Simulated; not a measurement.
cis-ZrF2(amdMe)2 (C₈H₁₈F₂N₄Zr). Charge 0, multiplicity 1. Geometry PBE-D4/def2-SVP; atoms count from 1.

```xyz
33

Zr    0.3904   -1.1812   -0.9297
F     1.3840   -1.2294   -2.6042
F    -0.0171   -3.0704   -0.7169
N    -0.4121    0.8864   -1.3913
C     0.0025    2.1904   -1.8384
C    -1.6947    0.5208   -1.2703
C    -2.8472    1.4711   -1.4703
N    -1.8206   -0.7814   -0.9725
C    -3.0670   -1.4398   -0.6755
H    -0.3007    2.4073   -2.8910
H     1.1077    2.2585   -1.7980
H    -0.4009    3.0168   -1.2052
H    -2.9540    1.7111   -2.5500
H    -2.6598    2.4300   -0.9461
H    -3.8033    1.0476   -1.1139
H    -2.8690   -2.5166   -0.5092
H    -3.8081   -1.3668   -1.5053
H    -3.5622   -1.0488    0.2459
N     2.2496   -0.6179    0.1501
C     3.6505   -0.4027   -0.1131
C     1.6617   -0.4297    1.3479
C     2.4021   -0.0264    2.5958
N     0.3513   -0.6692    1.2982
C    -0.5273   -0.5921    2.4347
H     3.9725    0.6499    0.0715
H     3.8515   -0.6227   -1.1795
H     4.3136   -1.0635    0.4928
H     1.7700    0.6037    3.2504
H     3.3354    0.5177    2.3612
H     2.6769   -0.9324    3.1769
H    -1.5719   -0.7426    2.0983
H    -0.4891    0.3960    2.9533
H    -0.3149   -1.3736    3.2032
```

In the def2 sets Zr takes a core potential; there is no spin–orbit coupling. Single mean-field runs in def2-TZVP are fitted with def2-universal-jkfit.

(1) Estimate the Mulliken populations of the heavy atoms from the PBE0/def2-TZVP orbitals of the program.

(2) And the Mayer bond orders between heavy atoms (over 0.3)?

Answers

(1) 
```tsv
atom	charge (e)	d electrons
Zr1	1.46	1.73
F2	-0.48	–
F3	-0.48	–
N4	-0.40	–
C5	-0.33	–
C6	0.45	–
C7	-0.42	–
N8	-0.45	–
C9	-0.37	–
N19	-0.45	–
C20	-0.36	–
C21	0.44	–
C22	-0.41	–
N23	-0.41	–
C24	-0.34	–
```
Mulliken values depend strongly on the basis.

(2) Zr1–F2 0.89 (1.95 Å); Zr1–F3 0.90 (1.94 Å); Zr1–N4 0.58 (2.27 Å); Zr1–N8 0.57 (2.25 Å); Zr1–N19 0.60 (2.22 Å); Zr1–N23 0.54 (2.29 Å); N4–C5 0.98 (1.44 Å); N4–C6 1.27 (1.34 Å); C6–C7 0.98 (1.51 Å); C6–N8 1.24 (1.34 Å); N8–C9 0.97 (1.44 Å); N19–C20 0.97 (1.44 Å); N19–C21 1.21 (1.35 Å); C21–C22 0.99 (1.51 Å); C21–N23 1.29 (1.33 Å); N23–C24 0.98 (1.44 Å).
